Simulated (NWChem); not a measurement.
CH$_{6}$ClGaO; SMILES of its parts CO.[Cl][GaH2]

```xyz
10

Ga     0.8227    -0.3471     0.0524
H      1.3077    -0.1183     1.5280
H      1.7343    -0.5027    -1.2118
Cl    -1.1277    -1.3547    -0.0617
C     -1.0797     2.1242     0.2591
O      0.0648     1.5842    -0.3936
H     -0.8239     2.5226     1.2536
H     -1.7878     1.2935     0.3691
H     -1.5327     2.9113    -0.3614
H      0.7274     2.2651    -0.5596
```
Atoms are numbered in this order, from 1.

All runs: NWChem. Structure relaxed at the PBE0/def2-SVP level.

Predict the results for PBE0/STO-3G. Quantities: highest occupied level (eV); orbital gap (eV); dipole (D).

The highest occupied level (eV) is -0.90, the orbital gap (eV) is 3.95 and the dipole (D) comes out as 6.68.
